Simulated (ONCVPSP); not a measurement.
# u(r) = r·R(r): atom against pseudo-atom (francium)

Columns: radius, all-electron u(r) and pseudo u(r) of the 6p shell (level -12.64 eV) of francium in the configuration [Xe] 4f14 5d10 6s2 6p6 7s0.75 7p0.25; PW91, scalar-relativistic, ONCV scheme, ONCVPSP 4.0.1.

| r (bohr) | all-electron | pseudo |
| --- | --- | --- |
| 0.198 | 0.0600 | 0.0197 |
| 0.395 | 0.0875 | 0.0762 |
| 0.593 | -0.3458 | 0.1634 |
| 0.790 | -0.3252 | 0.2704 |
| 0.988 | -0.0332 | 0.3864 |
| 1.185 | 0.2861 | 0.4978 |
| 1.383 | 0.5326 | 0.5946 |
| 1.580 | 0.6852 | 0.6678 |
| 1.778 | 0.7588 | 0.7134 |
| 1.975 | 0.7735 | 0.7298 |
| 2.173 | 0.7487 | 0.7189 |
| 2.370 | 0.7001 | 0.6854 |
| 2.568 | 0.6385 | 0.6347 |
| 2.765 | 0.5722 | 0.5737 |
| 2.963 | 0.5055 | 0.5083 |
| 3.160 | 0.4422 | 0.4442 |
| 3.358 | 0.3833 | 0.3842 |
| 3.555 | 0.3305 | 0.3307 |
| 3.753 | 0.2832 | 0.2832 |
| 3.950 | 0.2420 | 0.2419 |
| 4.148 | 0.2058 | 0.2058 |
| 4.345 | 0.1748 | 0.1748 |
| 4.542 | 0.1481 | 0.1481 |
| 4.740 | 0.1252 | 0.1252 |
| 4.938 | 0.1057 | 0.1057 |
| 5.135 | 0.0892 | 0.0892 |

Q: How many radial nodes do the two functions have?

A: The all-electron 6p function has n − l − 1 = 4 (the table is too coarse to show those close to the nucleus); the pseudo-wave has 0, since the states of the same l below it are removed with the core.

Q: At about which radius was the pseudo-wave matched?

A: 3.95 bohr. The columns agree to 0.0005 from 3.56 bohr on; several derivatives are matched, so the curves merge somewhat inside the radius.

Q: Where does each function peak?

A: Outermost all-electron maximum near 1.98 bohr, pseudo maximum near 1.98 bohr (to the table’s step).

Q: Is the pseudo-wave norm-conserving?

A: Yes: the ONCV scheme keeps the norm inside the radius equal to the all-electron one, which fixes the energy derivative of the logarithmic derivative at the level.

The ONCVPSP run behind this needed 9.7 s on one thread (processor not recorded).
